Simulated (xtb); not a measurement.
OP (SMILES O=[P]), doublet, from a rough starting geometry.

The xtb input:
```
$ xtb mol.xyz --gfn 2 --uhf 1 --opt vtight --json

# file mol.xyz
2

P      0.02674861    -0.02990763    -0.74584975
O     -0.05613543     0.03637520     0.70996698
```

### Question
What does this run give for the total energy at the end of the optimisation, dipole moment?

### Answer

total energy at the end of the optimisation: -6.5543 Eh
dipole moment: 1.61 D
